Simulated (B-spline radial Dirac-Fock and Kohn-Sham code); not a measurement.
## Co²²⁺: photoemission with 6000 eV photons

System: the Co²²⁺ ion, 1s2 2s2 2p1.

Model: independent-particle photoionisation in a Dirac-Hartree-Slater potential with a Latter tail, all multipoles, thresholds from Dirac-Fock ΔSCF. Program: a radial B-spline solver. The asymmetry parameter β is from the dipole term alone. Kinetic energies are from the vacuum level. Open shells are spread statistically over j, without multiplet splitting.

| subshell | electrons | binding (eV) | kinetic (eV) | σ (kb) | β |
| --- | --- | --- | --- | --- | --- |
| L1 (2s) | 2 | 2011.3 | 3988.7 | ? | ? |
| L2 (2p1/2) | 0.33 | 1963.5 | 4036.5 | 0.296 | 1.05 |
| L3 (2p3/2) | 0.67 | 1945.2 | 4054.8 | 0.555 | 1.05 |

Q: What are σ and β for L1 (2s)?

A: σ = 4.87 kb, the largest of all subshells and 85 % of the total, and β = 2.00.

Values without a named source are computed, but for edge energies of neutral atoms, which are taken from tables.
